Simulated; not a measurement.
Reaction (formal exchange of groups at a B–P bond): `CBP` + `OCF` → `CBC(O)F` + PH₃

Program: an electronic-structure code. Geometries: PBE0-D4/def2-TZVP. ΔE: electronic, gas phase. CCSD(T)/CBS is the MP2 limit (def2-TZVPP, def2-QZVPP) plus CCSD(T) − MP2 in def2-TZVPP, frozen cores. This one scheme is used for every species. DFT in def2-TZVPP. B3LYP here is the variant with VWN-RPA as its local correlation; programs differ in this. One conformer a species, not always the lowest.

```
             level  ΔE (kJ/mol)  difference from CCSD(T)/CBS
            PBE-D4         45.6                          3.1
         r2SCAN-D4         45.0                          2.5
           PBE0-D4         47.3                          4.8
           ωB97X-V         38.6                         -3.9
           ωB97M-V         35.9                         -6.6
            B2PLYP         41.0                         -1.5
               PBE         45.5                          3.0
             B3LYP         39.4                         -3.1
     HF/def2-TZVPP         38.5                         -4.0
    MP2/def2-TZVPP         44.8                          2.3
SCS-MP2/def2-TZVPP         40.6                         -1.9
CCSD(T)/def2-TZVPP         41.0                         -1.5
     HF/def2-QZVPP         38.9                         -3.6
SCS-MP2/def2-QZVPP         41.8                         -0.7
      HF/CBS(def2)         39.0                         -3.5
     MP2/CBS(def2)         46.3                          3.8
       CCSD(T)/CBS         42.5                            0
```

Largest T1 diagnostic among the species: 0.015.

CCSD(T)/CBS has its own doubt, a few kJ/mol and more with outer-core shells, so smaller differences from it don't rank the levels.

Wall-clock times of runs on species here (4 to 11 atoms): PBE-D4/def2-TZVPP single point (4 runs), 0.7 to 2.5 s each on 2 to 4 threads; B97M-V/def2-TZVPP single point (3 runs), 2.4 to 6.5 s each on 2 threads; MP2/def2-QZVPP single point (3 runs), 4.3 to 19 s each on 2 to 4 threads; PBE0-D4/def2-TZVP vibrational analysis (3 runs), 8.5 to 62 s each on 2 threads. They ran on Arm Neoverse V1 or Intel Xeon Platinum 8375C (where recorded). Some hosts were shared, and the program was a development build.
